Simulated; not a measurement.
Reactions of C₃H₆O, SMILES `CC1CO1`.

Gas-phase electronic energies from the program, PBE0-D4/def2-TZVP geometries. CBS: MP2 limit from def2 TZ/QZ plus the TZ coupled-cluster correction, frozen cores. This one scheme is used for every species, atoms too. Double bonds are as drawn, so ΔE can hold a change between cis and trans. Functionals use def2-TZVPP. Open shells (•) are unrestricted, without spin–orbit coupling. Spin–orbit coupling would lower the free atoms: a little for C, O. Each species was taken in one conformer, which may not be the lowest.

```csv
reaction,CCSD(T)/CBS(def2) (eV)
`CC1CO1` + `CCC1CCCCC1` → `CCCC1CCCCC1` + `C1CO1`,0.26
`CC1CO1` → 3 C• + 6 H• + O•,?
`CC1CO1` + `BO` → `BOC1CO1` + CH₄,0.31
`CC1CO1` + `F/C=C\CF` → `C/C(F)=C/CF` + `C1CO1`,-0.07
`CC1CO1` → `CCC=O`,-0.91
`CC1CO1` + propene → `C=CCC1CO1` + CH₄,?
`CC1CO1` → `C1CO1` + `[CH2]` (triplet),4.71
`CC1CO1` → acetone,?
`CC1CO1` → `C1COC1`,0.11
`CC1CO1` → `C=CCO`,-0.36
```

Problem. Fill in the missing values. (Estimate.)

Solution. The calculation gave: `CC1CO1` → 3 C• + 6 H• + O•: +41.16 eV; `CC1CO1` + propene → `C=CCC1CO1` + CH₄: -0.06 eV; `CC1CO1` → acetone: -1.24 eV.

Largest T1 diagnostic: 0.014, for `BO`.

Wall times of runs on species here: PBE0-D4/def2-TZVP vibrational analysis (13 runs), 1.7 s to 3.2 min each. They ran on 2 to 4 threads of various AMD EPYC and Arm Neoverse processors (where recorded). Some shared hosts; development build.
